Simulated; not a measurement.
`C=C[Si](N)(Cl)O[SiH3]` → `C=C[Si](N)(O)Cl` + `[SiH2]`  (silylene loss)

Calculated with an electronic-structure code (gas phase, PBE0-D4/def2-TZVP geometries, no zero-point term in ΔE). CCSD(T)/CBS is the MP2 limit (def2-TZVPP, def2-QZVPP) plus CCSD(T) − MP2 in def2-TZVPP, frozen cores. This one scheme is used for every species. Functionals use def2-TZVPP. B3LYP here is the variant with VWN-RPA as its local correlation; programs differ in this. Each species was taken in one conformer, which may not be the lowest.

| level | ΔE (kJ/mol) | difference from CCSD(T)/CBS |
| --- | --- | --- |
| PBE-D4 | 331.8 | -12.0 |
| r2SCAN-D4 | 359.9 | 16.1 |
| PBE0-D4 | 346.1 | 2.3 |
| B3LYP-D4 | 342.3 | -1.5 |
| ωB97X-V | 352.8 | 9.0 |
| ωB97M-V | 337.9 | -5.9 |
| B2PLYP | 340.2 | -3.6 |
| PBE | 321.7 | -22.1 |
| r2SCAN | 356.7 | 12.9 |
| PBE0 | 337.0 | -6.8 |
| B3LYP | 326.4 | -17.4 |
| HF/def2-TZVPP | 342.9 | -0.9 |
| MP2/def2-TZVPP | 358.1 | 14.3 |
| SCS-MP2/def2-TZVPP | 350.0 | 6.2 |
| CCSD/def2-TZVPP | 334.7 | -9.1 |
| CCSD(T)/def2-TZVPP | 336.4 | -7.4 |
| HF/def2-QZVPP | 345.7 | 1.9 |
| MP2/def2-QZVPP | 363.3 | 19.5 |
| SCS-MP2/def2-QZVPP | 355.2 | 11.4 |
| HF/CBS(def2) | 346.1 | 2.3 |
| MP2/CBS(def2) | 365.5 | 21.7 |
| CCSD/CBS(def2) | 342.0 | -1.8 |
| CCSD(T)/CBS | 343.8 | 0 |

Largest T1 diagnostic among the species: 0.014.

The D4 term adds +15.8 kJ/mol with B3LYP and +9.1 kJ/mol with PBE0; it sums over pairs of atoms, weighted by their polarisabilities, and B3LYP, whose exchange is more repulsive, gets the larger term. From PBE to PBE0 (25 % exact exchange), in def2-TZVPP and without D4, ΔE moves by +15.2 kJ/mol.

CCSD(T)/CBS has its own doubt, a few kJ/mol and more with outer-core shells, so smaller differences from it don't rank the levels.

Wall-clock times of runs on species here (3 to 15 atoms): B97M-V/def2-TZVPP single point, 0.65 s on 2 threads; PBE0-D4/def2-TZVP relaxation (3 runs), 1.3 s to 2.7 min each on 2 threads, plus one NVIDIA H100 GPU for 2 of the runs. The processor was AMD EPYC 7R13 (where recorded). Some hosts and some GPUs were shared, and the program was a development build.
